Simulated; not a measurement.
Task: All-electron atom: Db13+ in [Rn] 5f6. Calculated with a radial shooting solver on a logarithmic mesh with Libxc functionals: Dirac Kohn-Sham, exchange-only PBE, spin-unpolarised, spherical densities, finite nucleus; open shells fill j = l - 1/2 first; Fermi nuclear charge, rms radius 5.96 fm (estimated from 0.836 A^(1/3) + 0.57 fm).

Spin-orbit splittings of the eigenvalues, e(l+1/2) - e(l-1/2), with zeta = 2 splitting/(2l+1) and mean radii in bohr:

shell  occ.  splitting (eV)  zeta (eV)  <r> j=l-1/2  <r> j=l+1/2
2p        6            7570       5047      0.03592      0.04810
3p        6            1803       1202       0.1111       0.1328
3d       10           331.8      132.7       0.1136       0.1197
4p        6           501.2      334.1       0.2529       0.2934
4d       10               ?          ?       0.2858       0.2970
4f       14           24.68      7.052       0.2774       0.2827
5p        6           139.4      92.90       0.5234       0.6012
5d       10           21.29      8.516       0.6390       0.6620
5f        6           4.542      1.298       0.7602       0.7727
6p        6           36.76      24.50        1.054        1.196

Estimate the 4d splitting.

Result: 86.17 eV (zeta = 34.47 eV).

The calculation behind this needed 0.19 s of wall time on one thread (processor not recorded).
